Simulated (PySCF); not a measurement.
C$_{3}$H$_{5}$BCl$_{2}$, singlet, at a GFN2-xTB geometry; PySCF with CASSCF(6,7)/STO-3G.

A correct input:

Here is a job for PySCF.
```python
from pyscf import gto, scf, mcscf
import numpy

mol = gto.M(
    atom='''
B    -0.031557   -0.172934    0.517318
C     0.004084   -0.919701   -0.888688
C    -0.329297   -0.056887   -2.070408
C     0.511454    0.215538   -3.049502
H    -0.715534   -1.746272   -0.852390
H     0.980791   -1.385816   -1.042663
H    -1.327958    0.357674   -2.074230
H     1.513095   -0.182269   -3.065242
H     0.235780    0.844967   -3.877510
Cl   -0.705329    1.393424    0.696206
Cl    0.608515   -0.949736    1.914208
''',
    basis='sto-3g',
    charge=0,
    spin=0,
    verbose=4,
)

mf = scf.RHF(mol)
mf.kernel()
mc = mcscf.CASSCF(mf, 7, 6)
mc.fix_spin_(ss=0.0)
mc.kernel()
occ = numpy.linalg.eigvalsh(mc.fcisolver.make_rdm1(mc.ci, mc.ncas, mc.nelecas))[::-1]
ss = mc.fcisolver.spin_square(mc.ci, mc.ncas, mc.nelecas)[0]
print('natural occupations', occ.round(4), ' <S^2>', round(ss, 4))
```

It converges to -1048.77400 Eh.

Edit:
```diff
 mf.kernel()
-mc = mcscf.CASSCF(mf, 7, 6)
+mc = mcscf.CASSCF(mf, 6, 7)
 mc.fix_spin_(ss=0.0)
```

What does the program do after this edit?

The numbers of orbitals and electrons are swapped; PySCF takes orbitals first. The run stops with an error: `AssertionError`.

Edit:
```diff
 mc.fix_spin_(ss=0.0)
+mc.max_cycle_macro = 1
 mc.kernel()
```

Predict the outcome of the edited job.

max_cycle_macro is too small. The run doesn't converge: `1-step CASSCF not converged,   1 macro ( 21 JK   4 micro) steps`.
